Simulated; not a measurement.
Correlation energies from several functionals, in hartree. Species: Mn [Ar] 3d5 4s2; Se+ [Ar] 3d10 4s2 4p3; Te+ [Kr] 4d10 5s2 5p3; Ne [Ne]. All-electron calculation, non-relativistic Kohn-Sham, exchange-only LDA, spin-polarised, spherical densities, point nucleus. Program: a radial shooting solver on a logarithmic mesh with Libxc functionals. Every spin shell is full or empty, so the densities are truly spherical. Functionals are evaluated on that one density, not self-consistently.

[
 {"functional": "PW92", "Mn": "-2.0491", "Se+": "-2.9831", "Te+": "-4.8937", "Ne": "-0.73854"},
 {"functional": "VWN5", "Mn": "-2.0591", "Se+": "-2.9975", "Te+": "-4.9155", "Ne": "-0.74209"},
 {"functional": "PBEsol", "Mn": "-1.2018", "Se+": "-1.8140", "Te+": "-3.0917", "Ne": "-0.40698"},
 {"functional": "PW91", "Mn": "-1.1342", "Se+": "-1.7212", "Te+": "-2.9527", "Ne": "-0.37681"},
 {"functional": "AM05", "Mn": "-1.8764", "Se+": "-2.7557", "Te+": "-4.5636", "Ne": "-0.66351"},
 {"functional": "OP (B88)", "Mn": "-1.0345", "Se+": "-1.5207", "Te+": "-2.5013", "Ne": "-0.37635"},
 {"functional": "TPSS", "Mn": "-1.0431", "Se+": "-1.5863", "Te+": "-2.7317", "Ne": "-0.34881"},
 {"functional": "revTPSS", "Mn": "-1.0650", "Se+": "-1.6106", "Te+": "-2.7644", "Ne": "-0.35976"},
 {"functional": "Tao-Mo", "Mn": "-0.97918", "Se+": "-1.5116", "Te+": "-2.6387", "Ne": "-0.30963"}
]

Time and hardware: 4 timed runs behind this took 0.1 to 0.24 s of wall time each, on one thread (processor not recorded).
